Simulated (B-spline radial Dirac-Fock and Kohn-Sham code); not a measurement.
## X-ray scattering factor of Rn⁷⁵⁺

System: Rn⁷⁵⁺, 1s2 2s2 2p6 3s1.

Model: Dirac-Fock orbitals of the configuration average with a finite nucleus. Program: a radial atomic solver. f₀ is the Fourier transform of the spherical electron density, S the Waller-Hartree incoherent function, and s = sin θ/λ.

```csv
s (Å⁻¹),f₀,S
0,11.000,0.000
0.04,10.999,0.001
0.05,10.999,0.002
0.06,10.998,0.002
0.08,10.997,0.004
0.1,10.996,0.007
0.13,10.993,0.011
0.17,10.988,0.019
0.22,10.979,0.032
0.28,10.966,0.051
0.37,10.941,0.088
0.47,10.905,0.141
0.61,10.842,0.234
0.79,10.737,0.383
1.02,10.570,0.612
1.31,10.311,0.945
1.7,9.896,1.436
2.19,9.299,2.065
2.83,8.463,2.861
3.65,7.401,3.837
4.71,6.139,5.036
6.07,4.752,6.368
7.84,3.360,7.669
```

f₀ starts at the number of electrons, 11, and has fallen to half at s ≈ 5.34 Å⁻¹. The sum of ⟨r²⟩ over the electrons is 0.05875 bohr².

Values without a named source are computed, but for edge energies of neutral atoms, which are taken from tables.
